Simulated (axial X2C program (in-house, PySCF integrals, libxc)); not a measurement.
# Curves of BAt⁺ by EOM-EA-CCSD

Calculated with an axial X2C code built on PySCF integrals: two-component X2C with atomic mean-field Coulomb and Gaunt terms, Gaussian nuclei, basis At dyall-acv3z, B dyall-av3z with contracted cores.

Energies in eV from the lowest point of the lowest state; states are followed by energy order within each Ω. Reference: BAt²⁺, 18 electrons correlated in 84 virtual spinors with an MP2 remainder; levels at this size can be off by some tenths of an eV. Masses 209.987 and 11.009 u.

| R (Å) | (1)Ω=1/2 | (2)Ω=1/2 | (1)Ω=3/2 |
| --- | --- | --- | --- |
| 1.936 | 0.2734 | 3.5391 | 3.8688 |
| 2.020 | 0.0655 | 3.1931 | 3.4719 |
| 2.104 | 0.0000 | 2.9869 | 3.2138 |
| 2.199 | 0.0275 | 2.8641 | 3.0382 |
| 2.293 | 0.1101 | 2.8139 | 2.9444 |
| 2.420 | 0.2506 | 2.8043 | 2.8901 |

Task: Fit the curves (1)Ω=1/2 near their minima.

Result: At EOM-EA-CCSD from BAt²⁺ (the fit fixes ωe to about one per cent; ωe of higher roots by this method can be off by ten per cent):

```tsv
state	Te (cm⁻¹)	Re (Å)	ωe (cm⁻¹)
(1)Ω=1/2	0	2.119	528.9
```

No minimum in range: (2)Ω=1/2, (1)Ω=3/2; the order of states may turn beyond it. T1 of the reference reaches 0.029 (Lee–Taylor). Curves followed by order can swap character. Number of frozen shells: At 5 s, 4 p, 2 d, 1 f; B 1 s. Roots with under 60 % one-particle weight at any point are counted in the labels but not shown, and the list ends where the roots sought for some Ω run out; states that need a further excitation are missing and may lie low or lowest. Curves with a minimum but no constants failed the fit check.

Time and hardware: 7 timed runs behind this (inputs of 2 atoms) needed 21 s to 3.4 min of wall time each (median 23 s), on one thread of Arm Neoverse V2. The hosts were shared with other jobs, which can slow a run.
